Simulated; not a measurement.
A set of 12 reactions (ligand exchange), with CCSD(T)/CBS values in kJ/mol:

```csv
reaction,ΔE
`C=C(F)[SiH](O)O` + `[NH2][GeH3]` → `O[SiH](O)[NH][GeH3]` + `C=CF`,-86.4
`BN=CO` + `C=C([SiH3])S` → `BSC(=C)[SiH3]` + `N=CO`,-4.5
`[OH][GeH]([PH2])[Br]` + CH₃SH → `CSP` + `[OH][GeH2][Br]`,22.4
`CNBCN` + H₂S → `CNBS` + CH₃NH₂,-73.7
`C[N]=[W]([OH])(=[N]C)[O]C` + CH₃OH → `C[N]=[W](=[N]C)([O]C)[O]C` + H₂O,-9.6
`BC#CN` + `[CH3][Al]([CH3])[NH2]` → `B[NH][Al]([CH3])[CH3]` + `C#CN`,-48.5
`C[O][Ga]([Br])[O][SiH3]` + `C[Si](O)(O)Br` → `C[Si](O)(Br)O[SiH3]` + `C[O][Ga]([OH])[Br]`,-7.7
`CC[SiH2]P` + H₂S → `CC[SiH2]S` + PH₃,-38.6
`CC#CB(S)Cl` + H₂S → `SB(S)Cl` + `C#CC`,-13.5
`O[SiH2][SiH3]` + `OBCO` → `OCBO[SiH3]` + `O[SiH3]`,-81.6
`C=C(F)B(S)Cl` + HCl → `SB(Cl)Cl` + `C=CF`,-59.7
`[OH][Ga]([Cl])[O][SiH3]` + HCl → `[SiH3][O][Ga]([Cl])[Cl]` + H₂O,-55.9
```

Isolated molecules relaxed with PBE0-D4/def2-TZVP; ΔE leaves out vibrations. CBS: MP2 limit from def2 TZ/QZ plus the TZ coupled-cluster correction, frozen cores. This one scheme is used for every species. Functionals use def2-TZVPP. B3LYP here is the variant with VWN-RPA as its local correlation; programs differ in this. def2 core potentials past Kr. For Br, Ga, Ge, W outer-core shells are correlated without core-valence functions, which leaves a few kJ/mol of doubt a bond. Scalar relativity is left out up to krypton. Each species was taken in one conformer, which may not be the lowest.

Problem. Give the mean, mean absolute and largest difference (level minus CCSD(T)/CBS, kJ/mol) for: r2SCAN-D4, PBE0-D4, PBE, r2SCAN, PBE0, B3LYP, HF/def2-TZVPP, MP2/def2-TZVPP, SCS-MP2/def2-TZVPP, CCSD/def2-TZVPP, CCSD(T)/def2-TZVPP, SCS-MP2/def2-QZVPP, HF/CBS(def2), CCSD/CBS(def2). (An estimate is asked.)

Solution. The calculation gave: 
```
             level  mean  mean absolute  largest
         r2SCAN-D4   4.0            5.5     21.7
           PBE0-D4   4.0            5.7     21.4
               PBE   7.6            9.3     30.5
            r2SCAN   4.1            6.0     22.2
              PBE0   4.5            6.8     20.6
             B3LYP   4.4            6.6     19.7
     HF/def2-TZVPP  -3.4            8.8    -31.0
    MP2/def2-TZVPP  -1.7            3.1     -8.6
SCS-MP2/def2-TZVPP  -1.6            3.9    -14.5
   CCSD/def2-TZVPP   0.7            2.5     -4.7
CCSD(T)/def2-TZVPP   1.0            1.5      4.7
SCS-MP2/def2-QZVPP  -2.2            3.7    -14.7
      HF/CBS(def2)  -3.7            9.2    -33.4
    CCSD/CBS(def2)  -0.3            1.3     -4.2
```

The largest T1 diagnostic in the set is 0.018, for `C[N]=[W]([OH])(=[N]C)[O]C` (customary mark 0.02).

CCSD(T)/CBS is a level of theory with its own doubt, and the functionals carry their triple-zeta basis error, so these figures describe this set and don't rank the functionals.

Wall-clock times of runs on species here (2 to 21 atoms): PBE0-D4/def2-TZVPP single point (43 runs), 0.2 to 14 s each on 2 to 4 threads, plus one NVIDIA H100 GPU for 5 of the runs; r2SCAN-D4/def2-TZVPP single point (43 runs), 0.45 to 18 s each on 2 to 4 threads, plus one NVIDIA H100 GPU for 5 of the runs; CCSD(T)/def2-QZVPP single point (8 runs), 0.95 s to 9.2 min each on 2 to 4 threads; PBE0-D4/def2-TZVP relaxation (43 runs), 0.6 s to 2.4 min each on 2 to 4 threads, plus one NVIDIA H100 GPU for 8 of the runs; CCSD(T)/def2-TZVPP single point (43 runs), 0.25 s to 7.7 min each on 2 to 4 threads, plus one NVIDIA H100 GPU for 9 of the runs; PBE0-D4/def2-TZVP vibrational analysis (31 runs), 0.8 s to 9.2 min each on 2 to 4 threads, plus one NVIDIA H100 GPU for 2 of the runs. They ran on various AMD EPYC, Arm Neoverse and Intel Xeon processors (where recorded). Some hosts and some GPUs were shared, and the program was a development build.
